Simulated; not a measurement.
Abridged output of a molecular run:

```
Functional definition: HF
1072 factors; integrals over basis functions are off by at most 1.1e-3 eV
mean field evaluation 1: about -24898.3702 eV, gradient 2.5e1 eV
mean field evaluation 2: about -24898.3921 eV, gradient 2.5e1 eV
mean field evaluation 4: about -24900.4800 eV, gradient 2.7e0 eV
mean field evaluation 8: about -24900.5151 eV, gradient 1.4e-1 eV
mean field -24900.51525610 eV, -915.0770574863 hartree, gradient 1.9e-6 eV, S^2 0.000000; 0 other end points of the search recorded, 0 dependent functions left out
15 core orbitals not correlated: weight in the atoms' cores, before any rotation towards them, 1.000 or more for the frozen orbitals, at most 0.000 for the correlated occupied ones
reference -24900.51525610 eV, -915.0770574863 hartree; 17, 17 occupied and 69, 69 virtual orbitals, 1072 factors
second order -12.27440533 eV of doubles, -0.00000000 eV of singles
cycle   1  -13.15487420 eV  change   -8.8e-1 eV  update   8.9e-2
cycle   2  -13.55634733 eV  change   -4.0e-1 eV  update   2.8e-2
cycle   3  -13.61366393 eV  change   -5.7e-2 eV  update   1.1e-2
cycle   4  -13.61089614 eV  change    2.8e-3 eV  update   2.9e-3
cycle   5  -13.61043946 eV  change    4.6e-4 eV  update   1.0e-3
cycle   6  -13.61032307 eV  change    1.2e-4 eV  update   3.4e-4
cycle   7  -13.61030709 eV  change    1.6e-5 eV  update   1.1e-4
cycle   8  -13.61033181 eV  change   -2.5e-5 eV  update   3.9e-5
perturbative correction -0.44335990 eV, -0.0162931759 hartree
Total energy: -24914.56894781 eV, -915.5935211307 hartree
```

Its atoms:

Cartesian coordinates in Å:
```
I 2.124 2.142 -0.979
Si 1.105 0.316 0.262
C -0.148 -0.735 -0.676
Si -1.100 0.230 0.665
H 2.127 -0.413 1.048
H -0.064 -1.814 -0.565
H -0.365 -0.459 -1.706
H -2.005 1.293 0.170
H -1.674 -0.559 1.780
```

Problem. Which basis set was used?
A. cc-pV(Q+d)Z
B. cc-pV(T+d)Z
C. def2-SVP
D. def2-TZVPPD

Solution. C. It gives 101 functions.

Problem. Write the keys of the input that set method, charge and spin (a neutral closed shell needs none for the last two).

Solution. 
```yaml
correlation: {method: ccsd_t}
```

Wall-clock times of runs on this molecule (9 atoms): CCSD(T)/def2-SVP single point, 4.5 s; CCSD(T)/def2-TZVPP single point, 2.4 min. They ran on 4 threads of Arm Neoverse V2. The hosts were shared, and the program was a development build.
